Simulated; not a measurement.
Task: Th2+, configuration [Rn] 5f1 7f1 (not the ground configuration). Calculated with a radial shooting solver on a logarithmic mesh with Libxc functionals: scalar-relativistic Kohn-Sham, PBE, spin-polarised, spherical densities, finite nucleus; open shells are filled with parallel spins first (spin-orbit coupling, left out, can overturn this in heavy ions); Fermi nuclear charge, rms radius 5.7848 fm. Some entries of the table are withheld. Estimate them.

| orbital | occ. | eigenvalue (eV) | <1/r> (bohr^-1) | <r> (bohr) |
|---|---|---|---|---|
| 1s down | 1 | -109925.0 | 117.9 | 0.01410 |
| 1s up | 1 | -109925.0 | 117.9 | 0.01410 |
| 2s down | 1 | -20398.46 | 27.78 | 0.05924 |
| 2s up | 1 | -20398.46 | 27.78 | 0.05924 |
| 2p down | 3 | -17085.56 | 23.49 | 0.05487 |
| 2p up | 3 | -17085.56 | 23.49 | 0.05487 |
| 3s up | 1 | -5123.561 | 10.26 | 0.1528 |
| 3s down | 1 | -5123.489 | 10.26 | 0.1528 |
| 3p up | 3 | -4197.955 | 9.045 | 0.1565 |
| 3p down | 3 | -4197.880 | 9.045 | 0.1565 |
| 3d up | 5 | -3364.634 | 8.413 | 0.1422 |
| 3d down | 5 | -3364.577 | 8.413 | 0.1422 |
| 4s up | 1 | -1298.902 | 4.469 | 0.3318 |
| 4s down | 1 | -1298.854 | 4.468 | 0.3318 |
| 4p up | 3 | -996.0771 | 3.953 | 0.3565 |
| 4p down | 3 | -996.0374 | 3.953 | 0.3565 |
| 4d up | 5 | -681.0619 | 3.570 | 0.3707 |
| 4d down | 5 | -681.0197 | 3.570 | 0.3707 |
| 4f up | 7 | -343.7792 | 3.221 | 0.3702 |
| 4f down | 7 | -343.7105 | 3.221 | 0.3702 |
| 5s up | 1 | -297.3336 | 1.992 | 0.6981 |
| 5s down | 1 | -297.0843 | 1.993 | 0.6978 |
| 5p up | 3 | -205.1905 | 1.722 | 0.7860 |
| 5p down | 3 | -204.8398 | 1.723 | 0.7854 |
| 5d up | 5 | -105.8314 | 1.414 | 0.9326 |
| 5d down | 5 | -105.3523 | 1.416 | 0.9316 |
| 6s up | 1 | -62.0993 | (1) | 1.544 |
| 6s down | 1 | -61.4973 | (2) | 1.545 |
| 6p up | 3 | -39.8785 | 0.6875 | (3) |
| 6p down | 3 | -39.3520 | 0.6859 | (4) |
| 5f up | 1 | -19.7174 | 0.8367 | 1.583 |
| 5f down | 0 | -19.1467 | 0.8353 | 1.588 |
| 7f up | 1 | -4.3223 | 0.1334 | 10.38 |

Result: 
(1) 6s up <1/r> (bohr^-1): 0.8493
(2) 6s down <1/r> (bohr^-1): 0.8483
(3) 6p up <r> (bohr): 1.870
(4) 6p down <r> (bohr): 1.874

The calculation behind this needed 0.49 s (wall time) on one thread (processor not recorded).
